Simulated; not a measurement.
Results of a calculation; reference values are marked as such.
Neutral xenon, configuration [Xe]. Code: a radial shooting solver on a logarithmic mesh with Libxc functionals. Model: Dirac Kohn-Sham, PBE, spin-unpolarised, spherical densities, finite nucleus; Fermi nuclear charge, rms radius 4.7859 fm.

Unscreened Slater integrals over Kohn-Sham orbitals (cm^-1). Large and small components are both included.

integral          value
F0(5p3/2,5p3/2)   84389
F2(5p3/2,5p3/2)   44589
F0(5p3/2,5p1/2)   86523
G2(5p3/2,5p1/2)   45531
F0(5p3/2,5s1/2)   93241
G1(5p3/2,5s1/2)   59618
F0(5p3/2,4d5/2)  107540
F2(5p3/2,4d5/2)   27656
G1(5p3/2,4d5/2)  8010.8
G3(5p3/2,4d5/2)  7498.5
F0(5p1/2,5p1/2)   88856
F0(5p1/2,5s1/2)   96268
G1(5p1/2,5s1/2)   63938
F0(5p1/2,4d5/2)  112550
G3(5p1/2,4d5/2)  8740.1
F0(5s1/2,5s1/2)  106160
F0(5s1/2,4d5/2)  130650
G2(5s1/2,4d5/2)   15275
F0(4d5/2,4d5/2)  224690
F2(4d5/2,4d5/2)  113880
F4(4d5/2,4d5/2)   75706

The run behind this took 0.18 s (wall time) on one thread (processor not recorded).
